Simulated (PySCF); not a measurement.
## NMR parameters of WCp(SiH3)(CO)3

WCp(SiH3)(CO)3, C8H8O3SiW, point group C1.

Cartesian coordinates in Å; atom numbers follow the order of the lines, from 1:
```xyz
21

W    -0.4204    0.0026   -0.3359
C    -1.3566   -0.6657    1.6989
C    -1.2964    0.7651    1.6904
C     0.0741    1.1435    1.6711
C     0.8599   -0.0447    1.6689
C    -0.0246   -1.1603    1.6887
H    -2.2611   -1.2703    1.7401
H    -2.1465    1.4442    1.7257
H     0.4616    2.1613    1.6681
H     1.9483   -0.0922    1.6849
H     0.2721   -2.2081    1.6995
Si    1.9744   -0.0335   -1.3795
H     2.7181   -1.2598   -0.9365
H     2.7644    1.1451   -0.8881
H     2.0216   -0.0050   -2.8729
C    -0.1560    1.5801   -1.5123
O     0.0007    2.5358   -2.1375
C    -2.1639    0.0357   -1.3059
O    -3.1848    0.0597   -1.8336
C    -0.2016   -1.5808   -1.5167
O    -0.0701   -2.5370   -2.1468
```

GIAO calculations in PySCF 2.14.0 with density-fitted response routines on the PBE0-D3(BJ)/def2-SVP structure: isolated species, scalar relativity only through the core potential, equivalent atoms averaged; basis pcSseg-1 (def2-TZVP on W).

(1) Give the isotropic shieldings (ppm) with KT2, PBE0.

(2) And the chemical shifts, against references computed in the same way?

(3) Which part of the shielding of Si12 depends on the functional?

## Answers

(1) 
| atoms | environment | KT2 | PBE0 |
| --- | --- | --- | --- |
| Si12 | silicon bonded to W, 3 H | 417.5 | 401.9 |
| O19 | oxygen bonded to C | -116.4 | -136.9 |
| O17/O21 | oxygen bonded to C | -94.1 | -111.0 |
| C18 | carbon bonded to O, W | -39.9 | -63.0 |
| C16/C20 | carbon bonded to O, W | -29.1 | -51.3 |
| C2/C3/C4/C5/C6 | carbon bonded to 2 C, W, H | 96.4 | 90.1 |
| H7/H8/H9/H10/H11 | hydrogen on a carbon bonded to 2 C, W | 26.12 | 26.11 |
| H13/H14/H15 | hydrogen on a silicon bonded to W | 27.12 | 27.26 |
| HOMO–LUMO gap (eV) | – | 3.56 | 5.28 |

(2) 
```json
{"atoms": "Si12", "nucleus, reference": "$^{29}$Si, TMS", "KT2": "-56.5", "PBE0": "-49.9"}
{"atoms": "O19", "nucleus, reference": "$^{17}$O, H2O", "KT2": "447.0", "PBE0": "471.5"}
{"atoms": "O17/O21", "nucleus, reference": "$^{17}$O, H2O", "KT2": "424.7", "PBE0": "445.6"}
{"atoms": "C18", "nucleus, reference": "$^{13}$C, TMS", "KT2": "223.1", "PBE0": "247.4"}
{"atoms": "C16/C20", "nucleus, reference": "$^{13}$C, TMS", "KT2": "212.3", "PBE0": "235.7"}
{"atoms": "C2/C3/C4/C5/C6", "nucleus, reference": "$^{13}$C, TMS", "KT2": "86.9", "PBE0": "94.3"}
{"atoms": "H7/H8/H9/H10/H11", "nucleus, reference": "$^{1}$H, TMS", "KT2": "5.06", "PBE0": "5.16"}
{"atoms": "H13/H14/H15", "nucleus, reference": "$^{1}$H, TMS", "KT2": "4.06", "PBE0": "4.01"}
```

(3) Diamagnetic: KT2 882, PBE0 878 ppm; paramagnetic: KT2 -464, PBE0 -476 ppm.

W is described by an effective core potential, so it has no shielding of its own here; spin–orbit effects on the atoms bonded to it, which can be large, are absent, and the values of these neighbours are rough. Unscaled 17O shifts of doubly bonded oxygen tend to come out too high, by tens of ppm or more. Experimental scales use liquid or dissolved standards, which lie at an offset from isolated H2O (liquid H2O: subtract about 36 ppm).

Wall times with 21 atoms in the input: PBE0/pcSseg-1 W:def2-TZVP NMR shielding, 45 s; KT2/pcSseg-1 W:def2-TZVP NMR shielding, 46 s. They ran on 2 threads of AMD EPYC 9R45. This isn't a like-for-like benchmark. The hosts were shared with other jobs, which can slow a run.
